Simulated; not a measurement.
`CC[N](C)[Ti]([OH])([OH])[OH]` + NH₃ → `[NH2][Ti]([OH])([OH])[OH]` + `CCNC`  (ligand exchange at a Ti–N bond)

Program: an electronic-structure code. Geometries: PBE0-D4/def2-TZVP. ΔE: electronic, gas phase. CBS: MP2 limit from def2 TZ/QZ plus the TZ coupled-cluster correction, frozen cores. This one scheme is used for every species. Functionals use def2-TZVPP. B3LYP here is the variant with VWN-RPA as its local correlation; programs differ in this. For Ti outer-core shells are correlated without core-valence functions, which leaves a few kJ/mol of doubt a bond. Scalar relativity is left out up to krypton. One conformer a species, not always the lowest.

```json
{"level": "BLYP-D4", "ΔE (kcal/mol)": "3.8", "difference from CCSD(T)/CBS": "-0.4"}
{"level": "B3LYP-D4", "ΔE (kcal/mol)": "2.9", "difference from CCSD(T)/CBS": "-1.3"}
{"level": "r2SCANh-D4", "ΔE (kcal/mol)": "2.6", "difference from CCSD(T)/CBS": "-1.6"}
{"level": "PBE-QIDH", "ΔE (kcal/mol)": "2.3", "difference from CCSD(T)/CBS": "-1.9"}
{"level": "B3LYP", "ΔE (kcal/mol)": "-0.8", "difference from CCSD(T)/CBS": "-5.0"}
{"level": "BHLYP", "ΔE (kcal/mol)": "-1.6", "difference from CCSD(T)/CBS": "-5.8"}
{"level": "HF/def2-SVP", "ΔE (kcal/mol)": "-1.8", "difference from CCSD(T)/CBS": "-6.0"}
{"level": "CCSD/def2-SVP", "ΔE (kcal/mol)": "4.4", "difference from CCSD(T)/CBS": "0.2"}
{"level": "HF/def2-TZVPP", "ΔE (kcal/mol)": "-4.6", "difference from CCSD(T)/CBS": "-8.8"}
{"level": "MP2/CBS(def2)", "ΔE (kcal/mol)": "5.3", "difference from CCSD(T)/CBS": "1.1"}
{"level": "CCSD(T)/CBS", "ΔE (kcal/mol)": "4.2", "difference from CCSD(T)/CBS": "0"}
```

Largest T1 diagnostic among the species: 0.024, so the coupled-cluster value is less sure than usual.

At CCSD(T), def2-SVP lies +2.0 kcal/mol from the extrapolated value and def2-TZVPP −0.2 kcal/mol. The D4 term adds +3.7 kcal/mol with B3LYP and +2.2 kcal/mol with PBE0; it sums over pairs of atoms, weighted by their polarisabilities, and B3LYP, whose exchange is more repulsive, gets the larger term.

CCSD(T)/CBS has its own doubt, a few kJ/mol and more with outer-core shells, so smaller differences from it don't rank the levels.

Wall times of runs on species here (4 to 19 atoms): BLYP-D4/def2-TZVPP single point (4 runs), 0.46 to 3.7 s each on 2 to 4 threads, plus one NVIDIA H100 GPU for one of the runs; B3LYP-D4/def2-TZVPP single point (4 runs), 0.83 to 4.3 s each on 2 to 4 threads, plus one NVIDIA H100 GPU for one of the runs; PBE0-D4/def2-TZVP relaxation (4 runs), 2.4 to 71 s each on 2 to 4 threads, plus one NVIDIA H100 GPU for one of the runs; PBE0-D4/def2-TZVP vibrational analysis (3 runs), 7.5 s to 2.1 min each on 2 to 4 threads. They ran on AMD EPYC 7R13 or Arm Neoverse V2 (where recorded). Some hosts and some GPUs were shared with other jobs. The program was a development build.
